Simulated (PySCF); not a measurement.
Symmetry of computed structures. Level of theory: PBE0/pcSseg-1 in PySCF (dipole) on a GFN2-xTB geometry, gas phase. The symmetry is that of the one conformer found, every atom within 0.08 Å of its image; none is proved a minimum here.

Problem. Point group, rotor type and polarity of `[CH:1]#[C:2][SiH2:3][Si@H:4]1[CH2:5][C@H:6]([C:7]#[N:8])[CH2:9]1` with C2–Si3–Si4–C5 -42°, Si3–Si4–C5–C6 96°, Si4–C5–C6–C7 137°, C5–C6–C9–Si4 -16°, Si3–Si4–C9–C6 -96°?

Solution. Cs; asymmetric top; symmetry number 1; 2 operations, which sort the 18 atoms into 14 sets; dipole 4.13 D, in the ab plane, which is the mirror.

Problem. What symmetry has `[CH3:1][c:2]1[cH:3][n:4][n:5][n:6]1[CH:7]([CH3:8])[CH3:9]` with N5–N6–C7–C8 61°, H–C1–C2–C3 0° (nearest H)?

Solution. Cs; asymmetric top; symmetry number 1; 2 operations, which sort the 20 atoms into 15 sets; dipole 4.97 D, in the ab plane, which is the mirror; heavy atoms equivalent by symmetry: C8/C9.

Problem. Point group, rotor type and polarity of `[CH3:1][CH2:2][O:3][c:4]1[cH:5][cH:6][n+:7]([O-:8])[cH:9][cH:10]1` with C1–C2–O3–C4 -79°, C2–O3–C4–C5 -2°?

Solution. C1; near-prolate asymmetric top; symmetry number 1; this conformer is chiral (no improper operation); dipole 5.39 D.

Problem. Point group, rotor type and polarity of `[CH3:1][P:2]1(=[O:3])[CH2:4][CH2:5][PH:6][CH2:7][CH2:8]1` with C1–P2–C4–C5 65°, P2–C4–C5–P6 65°, C4–C5–P6–C7 -70°, C5–P6–C7–C8 70°?

Solution. Cs; asymmetric top; symmetry number 1; 2 operations, which sort the 20 atoms into 13 sets; dipole 4.49 D, in the ac plane, which is the mirror; heavy atoms equivalent by symmetry: C4/C8, C5/C7.

Problem. Point group, rotor type and polarity of `[PH2:1][CH2:2][P:3]1[CH2:4][CH2:5][O:6][CH2:7][CH2:8]1` with H–P1–C2–P3 44° and -48°, P1–C2–P3–C4 82°, C2–P3–C4–C5 154°, P3–C4–C5–O6 -65°, C4–C5–O6–C7 66°, C5–O6–C7–C8 -66°?

Solution. C1; near-prolate asymmetric top; symmetry number 1; this conformer is chiral (no improper operation); dipole 0.55 D.

Problem. Point group, rotor type and polarity of `[CH2:1]=[CH:2][c:3]1[s:4][cH:5][cH:6][c:7](=[O:8])[c:9]1[F:10]` with C1–C2–C3–S4 0°?

Solution. Cs; asymmetric top; symmetry number 1; 2 operations, which sort the 15 atoms into 15 sets; dipole 4.92 D, in the ab plane, which is the mirror; A, B, C = 1769, 1092, 675.1 MHz.

Problem. `[CH2:1]=[CH:2][c:3]1[n:4][c:5]([F:6])[cH:7][s:8]1` with C1–C2–C3–N4 0°: symmetry, top, dipole?

Solution. Cs; asymmetric top; symmetry number 1; 2 operations, which sort the 12 atoms into 12 sets; dipole 2.32 D, in the ab plane, which is the mirror; heavy atoms equivalent by symmetry: none.

Problem. What symmetry has `[CH2:1]=[C:2]([CH3:3])[P:4]([CH3:5])[CH2:6][S:7][CH3:8]` with C1–C2–P4–C5 132°, C2–P4–C6–S7 164°, P4–C6–S7–C8 168°?

Solution. C1; near-prolate asymmetric top; symmetry number 1; this conformer is chiral (no improper operation); dipole 2.04 D.

Cost: 8 timed runs behind this (PBE0/pcSseg-1 NMR shielding; inputs of 12 to 21 atoms) needed 20 to 96 s of wall time each (median 43 s), on one thread of various Arm Neoverse and Intel Xeon processors (where recorded). Some hosts were shared with other jobs.
